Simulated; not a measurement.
Results of a calculation; reference values are marked as such.
Bh16+, 91 electrons, occupied as [Rn] 5f5. Level of theory: scalar-relativistic Kohn-Sham, Slater X-alpha with alpha = 0.647, spin-polarised, spherical densities, finite nucleus; open shells are filled with parallel spins first (spin-orbit coupling, left out, can overturn this in heavy ions); Fermi nuclear charge, rms radius 5.97 fm (estimated from 0.836 A^(1/3) + 0.57 fm) (a radial shooting solver on a logarithmic mesh with Libxc functionals).

Normalised radial functions P(r) = r R(r), r in bohr:

r            5d up
0.0008225   0.0000
0.0009499   0.0001
0.001088    0.0001
0.001257    0.0001
0.001452    0.0002
0.001663    0.0003
0.001921    0.0004
0.0022      0.0005
0.002541    0.0008
0.002911    0.0011
0.003362    0.0016
0.003883    0.0023
0.004449    0.0032
0.005138    0.0046
0.005886    0.0065
0.006798    0.0094
0.007788    0.0132
0.008995    0.0188
0.01039     0.0267
0.0119      0.0369
0.01374     0.0518
0.01575     0.0706
0.01819     0.0971
0.02083     0.1297
0.02406     0.1738
0.02779     0.2289
0.03184     0.2914
0.03677     0.3675
0.04212     0.4455
0.04865     0.5279
0.05574     0.5957
0.06437     0.6420
0.07434     0.6433
0.08517     0.5856
0.09836     0.4471
0.1127      0.2394
0.1301     -0.0492
0.1491     -0.3538
0.1722     -0.6525
0.1989     -0.8533
0.2278     -0.8883
0.2631     -0.7193
0.3015     -0.3681
0.3482      0.1490
0.3989      0.6785
0.4606      1.1594
0.532       1.4517
0.6095      1.5078
0.7039      1.3542
0.8064      1.0774
0.9314      0.7404
1.067       0.4561
1.232       0.2353
1.423       0.1025
1.63        0.0392
1.883       0.0115
2.157       0.0029
2.491       0.0005
2.854       0.0001
3.297       0.0000

5d up: eigenvalue -540.07 eV, 2 radial nodes at r = 0.127, 0.335 bohr, <r> = 0.622 bohr, 90 % of the charge inside 0.890 bohr.

The run behind this took 0.24 s (wall time) on one thread (processor not recorded).
